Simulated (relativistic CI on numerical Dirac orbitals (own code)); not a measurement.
## Inner-shell lines of Ca8+

These numbers are calculated, not measured: Dirac-Coulomb-Breit CI, KLI orbitals optimised for each configuration, model QED (radiative potential, 1s self-energy scaled to tabulated hydrogen-like ionisation energies), unscaled Slater integrals (own radial code, finite nucleus).

Configurations in the expansion (outside the closed core 1s2 2p6): 2s2.3s2, 2s.3s2.3p, 2s.3s2.4p, 2s2.3s.3p, 2s.3s.3p2, 2s.3s.3p.4p. Levels of other configurations are missing.

The table holds the strongest lines. The upper levels have an inner-shell vacancy. Auger decay, open to those above the ionisation limit, is not computed, and radiative decays to configurations outside the model are missing too. Absolute energies can be off by a few tenths of a per cent, and with unscaled integrals term splittings come out 10 to 25 % too wide, so close lines can change order. LS names give the leading component, which can be well under half, for lower levels too. Brackets number the levels in order of energy.

```
E (eV)                  Upper                Lower   A (s⁻¹)  gA (s⁻¹)
441.78    2s.3s.3p2 1D_2 [20]  2s2.3s.3p 1P°_1 [5]  4.59e+11  2.30e+12
443.06    2s.3s.3p2 3P_1 [14]  2s2.3s.3p 3P°_2 [4]  6.59e+11  1.98e+12
443.29    2s.3s.3p2 3P_0 [13]  2s2.3s.3p 3P°_1 [3]  1.65e+12  1.65e+12
443.39    2s.3s.3p2 3P_2 [15]  2s2.3s.3p 3P°_2 [4]  1.20e+12  5.98e+12
443.46    2s.3s.3p2 3P_1 [14]  2s2.3s.3p 3P°_1 [3]  4.06e+11  1.22e+12
443.65    2s.3s.3p2 3P_1 [14]  2s2.3s.3p 3P°_0 [2]  5.81e+11  1.74e+12
443.79    2s.3s.3p2 3P_2 [15]  2s2.3s.3p 3P°_1 [3]  4.48e+11  2.24e+12
444.98    2s.3s2.3p 1P°_1 [9]     2s2.3s2 1S_0 [1]  1.30e+12  3.90e+12
446.02    2s.3s.3p2 3P_1 [22]  2s2.3s.3p 1P°_1 [5]  2.75e+11  8.26e+11
446.54    2s.3s.3p2 1P_1 [24]  2s2.3s.3p 1P°_1 [5]  1.80e+12  5.40e+12
446.57    2s.3s.3p2 1S_0 [25]  2s2.3s.3p 1P°_1 [5]  3.95e+11  3.95e+11
447.44    2s.3s.3p2 3D_2 [17]  2s2.3s.3p 3P°_2 [4]  1.96e+11  9.79e+11
447.44    2s.3s.3p2 3D_3 [18]  2s2.3s.3p 3P°_2 [4]  6.64e+11  4.65e+12
447.83    2s.3s.3p2 3D_1 [16]  2s2.3s.3p 3P°_1 [3]  2.86e+11  8.58e+11
447.84    2s.3s.3p2 3D_2 [17]  2s2.3s.3p 3P°_1 [3]  4.59e+11  2.30e+12
448.02    2s.3s.3p2 3D_1 [16]  2s2.3s.3p 3P°_0 [2]  3.40e+11  1.02e+12
451.95    2s.3s.3p2 3S_1 [19]  2s2.3s.3p 3P°_2 [4]  3.77e+11  1.13e+12
452.35    2s.3s.3p2 3S_1 [19]  2s2.3s.3p 3P°_1 [3]  2.20e+11  6.60e+11
456.91    2s.3s.3p2 3P_2 [23]  2s2.3s.3p 3P°_2 [4]  1.14e+11  5.69e+11
529.48  2s.3s.3p.4p 3P_2 [37]  2s2.3s.3p 3P°_2 [4]  1.10e+11  5.51e+11
529.88  2s.3s.3p.4p 3P_2 [37]  2s2.3s.3p 3P°_1 [3]  6.79e+10  3.40e+11
531.24  2s.3s.3p.4p 3D_2 [43]  2s2.3s.3p 3P°_2 [4]  1.11e+11  5.55e+11
531.45  2s.3s.3p.4p 3D_1 [42]  2s2.3s.3p 3P°_1 [3]  1.64e+11  4.92e+11
531.52  2s.3s.3p.4p 3D_3 [44]  2s2.3s.3p 3P°_2 [4]  3.46e+11  2.42e+12
531.63  2s.3s.3p.4p 3D_1 [42]  2s2.3s.3p 3P°_0 [2]  1.79e+11  5.36e+11
531.64  2s.3s.3p.4p 3D_2 [43]  2s2.3s.3p 3P°_1 [3]  2.38e+11  1.19e+12
532.46  2s.3s.3p.4p 3P_1 [60]  2s2.3s.3p 1P°_1 [5]  1.45e+11  4.34e+11
532.55  2s.3s.3p.4p 1P_1 [61]  2s2.3s.3p 1P°_1 [5]  2.96e+11  8.88e+11
532.93  2s.3s.3p.4p 3S_1 [45]  2s2.3s.3p 3P°_2 [4]  2.22e+11  6.67e+11
533.12   2s.3s2.4p 1P°_1 [29]     2s2.3s2 1S_0 [1]  4.33e+11  1.30e+12
533.17  2s.3s.3p.4p 1D_2 [63]  2s2.3s.3p 1P°_1 [5]  3.25e+11  1.62e+12
533.33  2s.3s.3p.4p 3S_1 [45]  2s2.3s.3p 3P°_1 [3]  1.26e+11  3.78e+11
534.39  2s.3s.3p.4p 3D_3 [49]  2s2.3s.3p 3P°_2 [4]  5.77e+10  4.04e+11
534.72  2s.3s.3p.4p 3P_2 [52]  2s2.3s.3p 3P°_2 [4]  1.46e+11  7.28e+11
534.95  2s.3s.3p.4p 1S_0 [65]  2s2.3s.3p 1P°_1 [5]  3.91e+11  3.91e+11
```

Cost: the run behind this took 0.25 s of wall time on one thread (processor not recorded).
